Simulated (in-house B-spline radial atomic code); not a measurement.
Spin-orbit splittings of orbital energies (j = l + 1/2 less j = l - 1/2) and ratios of mean radii (lower j over upper j) along the 69-electron series, configuration [Xe] 4f14 5d1. Computed with a radial B-spline atomic code at the basis-set limit: Dirac-Hartree-Fock, average of the configuration, finite nuclei.

For ions that NIST doesn't list, the configuration is carried over from the isoelectronic series.

| ion | Z | splitting of 5p (eV) | radius ratio of 5p | splitting of 4p (eV) | radius ratio of 4p | splitting of 5d (eV) | radius ratio of 5d |
| --- | --- | --- | --- | --- | --- | --- | --- |
| Am26+ | 95 | 82.854 | 0.91512 | 286.58 | 0.89602 | 14.176 | 0.97747 |
| Cm27+ | 96 | 89.285 | 0.91339 | 304.71 | 0.89363 | 15.294 | 0.97713 |
| Bk28+ | 97 | 96.106 | 0.91161 | 323.84 | 0.89119 | 16.47 | 0.97678 |
| Cf29+ | 98 | 103.34 | 0.90976 | 344.02 | 0.88869 | 17.706 | 0.97641 |
| Es30+ | 99 | 111.01 | 0.90785 | 365.32 | 0.88613 | 19.004 | 0.97604 |
| Fm31+ | 100 | 119.13 | 0.90588 | 387.79 | 0.8835 | 20.366 | 0.97566 |
| Md32+ | 101 | 127.74 | 0.90384 | 411.5 | 0.8808 | 21.794 | 0.97527 |
| No33+ | 102 | 136.86 | 0.90174 | 436.51 | 0.87803 | 23.291 | 0.97487 |
| Lr34+ | 103 | 146.52 | 0.89957 | 462.88 | 0.87519 | 24.857 | 0.97446 |
| Rf35+ | 104 | 156.74 | 0.89733 | 490.71 | 0.87228 | 26.496 | 0.97405 |
| Db36+ | 105 | ? | ? | ? | ? | ? | ? |
| Sg37+ | 106 | 179.03 | 0.89264 | 551.04 | 0.86622 | 30.001 | 0.97319 |
| Bh38+ | 107 | 191.16 | 0.89018 | 583.71 | 0.86306 | 31.87 | 0.97275 |
| Hs39+ | 108 | 204 | 0.88764 | 618.2 | 0.85982 | 33.822 | 0.9723 |
| Mt40+ | 109 | 217.58 | 0.88504 | 654.56 | 0.85649 | 35.857 | 0.97185 |
| Ds41+ | 110 | ? | ? | ? | ? | ? | ? |
| Rg42+ | 111 | ? | ? | ? | ? | ? | ? |
| Cn43+ | 112 | 263.28 | 0.87669 | 776.27 | 0.84593 | 42.488 | 0.97043 |
| Fl45+ | 114 | 298.38 | 0.87068 | 869.2 | 0.83837 | 47.371 | 0.96945 |
| Mc46+ | 115 | 317.51 | 0.86752 | 919.68 | 0.83442 | 49.958 | 0.96895 |
| Lv47+ | 116 | 337.75 | 0.86426 | 973 | 0.83035 | 52.647 | 0.96844 |
| Ts48+ | 117 | 359.2 | 0.8609 | 1029.41 | 0.82616 | 55.438 | 0.96793 |
| Og49+ | 118 | 381.94 | 0.85742 | 1089.09 | 0.82184 | 58.335 | 0.96741 |

Task: Fill in the row of Db36+.

Result: splitting of 5p (eV): 167.57; radius ratio of 5p: 0.89502; splitting of 4p (eV): 520.07; radius ratio of 4p: 0.86929; splitting of 5d (eV): 28.21; radius ratio of 5d: 0.97362.

Task: Fill in the row of Ds41+.

Result: splitting of 5p (eV): 231.95; radius ratio of 5p: 0.88234; splitting of 4p (eV): 692.94; radius ratio of 4p: 0.85307; splitting of 5d (eV): 37.978; radius ratio of 5d: 0.97138.

Task: Fill in the row of Rg42+.

Result: splitting of 5p (eV): 247.17; radius ratio of 5p: 0.87956; splitting of 4p (eV): 733.48; radius ratio of 4p: 0.84955; splitting of 5d (eV): 40.187; radius ratio of 5d: 0.97091.

Task: With what power of Z does the column «splitting of 5d (eV)» change over this range?

Result: A fit of the logarithm of its size against log Z from Z = 95 to 118 has slope 6.50. An unscreened hydrogenic electron would give 4 at low Z; screening and relativity both raise the apparent power.

Cost: 23 timed runs behind this took 0.74 to 1.9 s of wall time each (median 0.99 s), on one thread (processor not recorded).
